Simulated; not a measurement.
Reactions of `C=CNCC`.

Program: an electronic-structure code. Geometries: PBE0-D4/def2-TZVP. ΔE: electronic, gas phase. CCSD(T)/CBS adds triple-zeta CCSD(T) − MP2 to the extrapolated MP2 energy (def2 sets, frozen cores). This one scheme is used for every species. DFT in def2-TZVPP. B3LYP here is the variant with VWN-RPA as its local correlation; programs differ in this. def2 core potentials past Kr. For Cd, Ga outer-core shells are correlated without core-valence functions, which leaves a few kJ/mol of doubt a bond. Scalar relativity is left out up to krypton. One conformer a species, not always the lowest.

```tsv
reaction	ωB97X-V (kJ/mol)	B3LYP-D4 (kJ/mol)	MP2/CBS(def2) (kJ/mol)	CCSD/CBS(def2) (kJ/mol)	CCSD(T)/CBS(def2) (kJ/mol)
`C=CNCC` + `[OH][Cd][OH]` → `C[O][Cd][OH]` + `C=CNC`	68	64	83	76	76
`C=CNCC` + `[CH3][GaH][NH2]` → `C[NH][GaH][CH3]` + `C=CNC`	47	43	52	50	50
`C=CNCC` + `BO` → `BOC=C` + `CCN`	33	34	39	31	32
`C=CNCC` + `OCCO` → `C=COCCO` + `CCN`	10	13	14	10	10
```

Largest T1 diagnostic: 0.017, for `C[O][Cd][OH]`.

Wall times of runs on species here: PBE0-D4/def2-TZVP vibrational analysis (8 runs), 11 s to 2.4 min each. They ran on 2 to 4 threads of various AMD EPYC and Arm Neoverse processors (where recorded). Some shared hosts; development build.
